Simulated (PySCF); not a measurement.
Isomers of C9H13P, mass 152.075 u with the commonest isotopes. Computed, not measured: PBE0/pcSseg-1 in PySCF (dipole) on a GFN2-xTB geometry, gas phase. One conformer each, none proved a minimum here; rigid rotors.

Problem. Order these by out-of-plane moment Σ m c² = (Ia + Ib − Ic)/2, largest first.
A. `[CH:1]#[C:2][CH2:3][P:4]([CH2:5][C:6]#[CH:7])[CH:8]([CH3:9])[CH3:10]` with C2–C3–P4–C5 67°, C3–P4–C5–C6 57°, C3–P4–C8–C9 -164°
B. `[CH2:1]=[CH:2][c:3]1[c:4]([CH2:5][CH3:6])[cH:7][pH:8][c:9]1[CH3:10]` with C1–C2–C3–C4 44°, C3–C4–C5–C6 -106°
C. `[CH3:1][C:2]#[C:3][P:4]1[CH:5]=[C:6]([CH2:7][CH3:8])[CH2:9][CH2:10]1` with C5–C6–C7–C8 111°, C3–P4–C5–C6 85°, C5–C6–C9–C10 19°, C6–C9–C10–P4 -27°, C3–P4–C10–C9 -74°

Solution. A (84.53 u·Å²), C (82.95 u·Å²), B (25.09 u·Å²).

Problem. Order these by rotational constant B, largest first.
A. `[CH2:1]=[CH:2][c:3]1[c:4]([CH2:5][CH3:6])[cH:7][pH:8][c:9]1[CH3:10]` with C1–C2–C3–C4 44°, C3–C4–C5–C6 -106°
B. `[CH:1]#[C:2][CH2:3][P:4]([CH2:5][C:6]#[CH:7])[CH:8]([CH3:9])[CH3:10]` with C2–C3–P4–C5 67°, C3–P4–C5–C6 57°, C3–P4–C8–C9 -164°
C. `[CH3:1][C:2]#[C:3][P:4]1[CH:5]=[C:6]([CH2:7][CH3:8])[CH2:9][CH2:10]1` with C5–C6–C7–C8 111°, C3–P4–C5–C6 85°, C5–C6–C9–C10 19°, C6–C9–C10–P4 -27°, C3–P4–C10–C9 -74°

Solution. A (1008 MHz), B (877.0 MHz), C (749.5 MHz).

Problem. Order these by radius of gyration √(Σ m r²/M), smallest first.
A. `[CH3:1][C:2]#[C:3][P:4]1[CH:5]=[C:6]([CH2:7][CH3:8])[CH2:9][CH2:10]1` with C5–C6–C7–C8 111°, C3–P4–C5–C6 85°, C5–C6–C9–C10 19°, C6–C9–C10–P4 -27°, C3–P4–C10–C9 -74°
B. `[CH:1]#[C:2][CH2:3][P:4]([CH2:5][C:6]#[CH:7])[CH:8]([CH3:9])[CH3:10]` with C2–C3–P4–C5 67°, C3–P4–C5–C6 57°, C3–P4–C8–C9 -164°
C. `[CH2:1]=[CH:2][c:3]1[c:4]([CH2:5][CH3:6])[cH:7][pH:8][c:9]1[CH3:10]` with C1–C2–C3–C4 44°, C3–C4–C5–C6 -106°

Solution. C (2.312 Å), B (2.350 Å), A (2.480 Å).

```tsv
SMILES	point group	Ia (u·Å²)	Ib (u·Å²)	Ic (u·Å²)	κ	μa (D)	μb (D)	μc (D)
C#CCP(CC#C)C(C)C	C1	348.40	576.25	755.59	-0.47	0.97	0.33	0.70
CC#CP1C=C(CC)CC1	C1	344.10	674.26	852.46	-0.64	0.83	1.87	1.10
C=Cc1c(CC)c[pH]c1C	C1	336.72	501.47	788.01	-0.15	0.60	0.67	0.53
```

Run times: 3 timed runs behind this (PBE0/pcSseg-1 NMR shielding; inputs of 23 atoms) needed 2.3 to 3.5 min of wall time each, on one thread (processor not recorded).
